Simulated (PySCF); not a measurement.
An unknown gives this computed stick spectrum. Theory: PySCF 2.14.0, density-fitted response routines, TDDFT PBE0/def2-SVPD, vertical, gas phase, core orbitals frozen in the response. Geometries: GFN2-xTB, one conformer each.

| state | E (eV) | f | main configurations (H = HOMO, L = LUMO) |
| --- | --- | --- | --- |
| S1 | 4.11 | 0.0000 | H-1→L (99%) |
| S2 | 5.25 | 0.521 | H→L (91%) |
| S3 | 5.81 | 0.0001 | H→L+1 (98%) |
| S4 | 7.06 | 0.022 | H-2→L (90%) |
| S5 | 7.10 | 0.0067 | H→L+2 (87%), H-3→L (10%) |
| S6 | 7.11 | 0.0000 | H-3→L (89%), H→L+2 (10%) |

Triplets computed (Tamm–Dancoff): 2.67, 3.76 eV.

Question: Which structure fits? All have the formula C6H4F4.
A. `C=C=C=C(CF)C(F)(F)F`
B. `C#C/C(F)=C/CC(F)(F)F`
C. `FC(F)=C(F)[C@@]1(F)[C@@H]2C[C@@H]21`

Answer: A. Its S1, at 4.11 eV, is the lowest among the candidates; the nearest of the others has S1 at 5.67 eV. S1 is HOMO-1→LUMO (99%). Löwdin shares by element: HOMO carbon 81% or more (atoms not listed hold the other 19%); LUMO carbon 81% or more (atoms not listed hold the other 19%). At the same level the other candidates give, for their lowest levels:
- `C#C/C(F)=C/CC(F)(F)F`: 5.67 eV (f 0.082); 5.68 eV (f 0.304); 5.82 eV (f 0.000); 7.01 eV (f 0.002); 7.16 eV (f 0.266); T1 3.42 eV; HOMO -7.58, LUMO -1.40 eV
- `FC(F)=C(F)[C@@]1(F)[C@@H]2C[C@@H]21`: 6.38 eV (f 0.003); 6.99 eV (f 0.015); 7.08 eV (f 0.558); 7.33 eV (f 0.005); 7.48 eV (f 0.002); T1 4.33 eV; HOMO -7.43, LUMO 0.00 eV

Conformer computed: `[CH2:1]=[C:2]=[C:3]=[C:4]([CH2:5][F:6])[C:7]([F:8])([F:9])[F:10]`: C3–C4–C5–F6 0°, C3–C4–C7–F8 -121°.

Cost: 3 timed runs behind this (TDDFT PBE0/def2-SVPD; inputs of 14 atoms) took 44 to 81 s of wall time each, on one thread of Arm Neoverse N1 or Arm Neoverse V2. The hosts were shared with other jobs, which can slow a run.
